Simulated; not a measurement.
Question: Predict a relaxed structure of [FeCp(CO)2(N2)]+ (C₇H₅FeN₂O₂⁺), charge 1, singlet, at PBE-D4/def2-SVP.

Answer: 
```xyz
17

Fe   -0.225   -0.386   -0.354
C     1.556    0.231    0.613
C     0.560   -0.064    1.604
C    -0.573    0.776    1.388
C    -0.281    1.615    0.249
C     1.034    1.284   -0.216
H     2.541   -0.243    0.520
H     0.638   -0.841    2.377
H    -1.494    0.788    1.985
H    -0.936    2.387   -0.175
H     1.551    1.758   -1.062
C     0.392   -0.609   -2.023
O     0.799   -0.720   -3.092
C    -1.938   -0.292   -0.883
O    -3.034   -0.194   -1.215
N    -0.283   -2.199    0.017
N    -0.306   -3.291    0.268
```
The metal has 8 neighbours: C 2.12 Å, C 2.13 Å, C 2.12 Å, C 2.09 Å, C 2.10 Å, C 1.79 Å, C 1.80 Å, N 1.85 Å. This is one stationary point.

Cost: the PBE-D4/def2-SVP relaxation behind this (17 atoms in its input) took 16 s of wall time on one NVIDIA H100 GPU, with 2 threads of AMD EPYC 7R13. The host and GPU were shared with other jobs. The program was a development build.
